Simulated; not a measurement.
Reactions of CH9BGeSi, SMILES `B[CH2][GeH2][SiH3]`.

Program: an electronic-structure code. Geometries: PBE0-D4/def2-TZVP. ΔE: electronic, gas phase. CCSD(T)/CBS adds triple-zeta CCSD(T) − MP2 to the extrapolated MP2 energy (def2 sets, frozen cores). This one scheme is used for every species. def2 core potentials past Kr. For Ga, Ge, Se, Sn outer-core shells are correlated without core-valence functions, which leaves a few kJ/mol of doubt a bond. Scalar relativity is left out up to krypton. One conformer a species, not always the lowest.

```json
{"reaction": "`B[CH2][GeH2][SiH3]` + `[NH2][GeH3]` → `BC[NH][GeH3]` + `[SiH3][GeH3]`", "CCSD(T)/CBS(def2) (kJ/mol)": "?"}
{"reaction": "`B[CH2][GeH2][SiH3]` + `O=C([SiH3])S` → `O=C([SiH3])S[SiH3]` + `B[CH2][GeH3]`", "CCSD(T)/CBS(def2) (kJ/mol)": "-44"}
{"reaction": "`B[CH2][GeH2][SiH3]` + `O[Si]S` → `[SiH3]O[Si]S` + `B[CH2][GeH3]`", "CCSD(T)/CBS(def2) (kJ/mol)": "-82"}
{"reaction": "`B[CH2][GeH2][SiH3]` + `[SH][SnH3]` → `[SiH3][S][SnH3]` + `B[CH2][GeH3]`", "CCSD(T)/CBS(def2) (kJ/mol)": "-47"}
{"reaction": "`B[CH2][GeH2][SiH3]` + `[OH][Ga]([OH])[Cl]` → `[OH][Ga]([Cl])[O][SiH3]` + `B[CH2][GeH3]`", "CCSD(T)/CBS(def2) (kJ/mol)": "-80"}
{"reaction": "`B[CH2][GeH2][SiH3]` + `[CH3][Al]([OH])[OH]` → `[CH3][Al]([OH])[O][SiH3]` + `B[CH2][GeH3]`", "CCSD(T)/CBS(def2) (kJ/mol)": "-93"}
{"reaction": "`B[CH2][GeH2][SiH3]` + BH₃ → `[BH2][GeH2][SiH3]` + `BC`", "CCSD(T)/CBS(def2) (kJ/mol)": "?"}
{"reaction": "`B[CH2][GeH2][SiH3]` + `C#CC[SeH]` → `B[CH2][GeH2][SeH]` + `C#CC[SiH3]`", "CCSD(T)/CBS(def2) (kJ/mol)": "?"}
{"reaction": "`B[CH2][GeH2][SiH3]` + `C=C[SiH](C)O` → `C=C[SiH](C)O[SiH3]` + `B[CH2][GeH3]`", "CCSD(T)/CBS(def2) (kJ/mol)": "-90"}
{"reaction": "`B[CH2][GeH2][SiH3]` + H₂O → `[OH][GeH2][SiH3]` + `BC`", "CCSD(T)/CBS(def2) (kJ/mol)": "-3"}
```

Question: Fill in the missing values. (An estimate is asked.)

Answer: Computed: `B[CH2][GeH2][SiH3]` + `[NH2][GeH3]` → `BC[NH][GeH3]` + `[SiH3][GeH3]`: +100.7 kJ/mol; `B[CH2][GeH2][SiH3]` + BH₃ → `[BH2][GeH2][SiH3]` + `BC`: +4.5 kJ/mol; `B[CH2][GeH2][SiH3]` + `C#CC[SeH]` → `B[CH2][GeH2][SeH]` + `C#CC[SiH3]`: -93.4 kJ/mol.

Largest T1 diagnostic: 0.017, for `O=C([SiH3])S`.

Wall-clock times of runs on species here (3 to 16 atoms): PBE0-D4/def2-TZVP relaxation (25 runs), 0.8 s to 1.9 min each on 2 to 4 threads, plus one NVIDIA H100 GPU for 2 of the runs; PBE0-D4/def2-TZVP vibrational analysis (22 runs), 0.8 s to 7.6 min each on 2 to 4 threads, plus one NVIDIA H100 GPU for one of the runs. They ran on various AMD EPYC, Arm Neoverse and Intel Xeon processors (where recorded). Some hosts and some GPUs were shared with other jobs. The program was a development build.
